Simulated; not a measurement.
# Energy profile

The step: CH₅N ([CH3][NH2]) + SiH₃F ([F][SiH3]) → CH₇NSi ([CH3][NH][SiH3]) + HF; bonds formed: Si1–N7, F2–H6; bonds broken: Si1–F2, H6–N7 (atoms numbered as in the saddle structure below).

Si1  (-1.289, 0.459, -0.076)
F2  (-1.092, -0.805, 1.708)
H3  (-1.134, 1.180, -1.390)
H4  (-1.157, 1.534, 0.926)
H5  (-2.546, -0.297, -0.228)
H6  (-0.160, -0.988, 0.895)
N7  (0.215, -0.609, -0.151)
C8  (1.507, 0.076, -0.202)
H9  (0.143, -1.317, -0.873)
H10  (1.586, 0.740, 0.659)
H11  (1.605, 0.672, -1.111)
H12  (2.323, -0.646, -0.156)
(Å)

Electronic energies by CCSD(T) at an estimated basis limit (MP2 extrapolated from triple and quadruple zeta, plus CCSD(T) − MP2 in triple zeta), on PBE0-D4/def2-TZVP structures; CH8FNSi, closed shell; no counterpoise correction. Program: an electronic-structure code. Basis: def2-TZVPP and def2-QZVPP. Cores are frozen in the correlated methods. Extrapolation: Hartree–Fock as exp(−7.88 √X), correlation as X^−2.97.

Question: Give the profile in kJ/mol, counted from the separated reactants. (An estimate is asked for; the value comes from the calculation.)

Answer: The calculation gives:
| point | kJ/mol |
| --- | --- |
| separated: SiH3F (linked as [F][SiH3]; Si1, F2, H3, H4, H5; singlet) + CH5N (linked as [CH3][NH2]; H6, N7, C8, H9, H10, H11, H12; singlet) | 0.0 |
| start structure | -18.8 |
| saddle | 102.3 |
| end structure | 37.9 |
| separated: CH7NSi (linked as [CH3][NH][SiH3]; Si1, H3, H4, H5, N7, C8, H9, H10, H11, H12; singlet) + HF (F2, H6; singlet) | 81.6 |

No T1 diagnostic of these runs exceeds 0.012.

The step is the kind of exchange with an N–H group that builds nitride films in atomic layer and chemical vapour deposition.

For scale, one of the runs: CCSD(T)/def2-TZVPP, 247 basis functions, launched by `dft run in.yaml --threads 4 --pin off --events-out ev --progress --plain --max-ram 9574MiB`. Hardware: 4 CPU threads of an Arm Neoverse V2, shared host. Wall time 99 s; peak host memory 5.2 GiB.
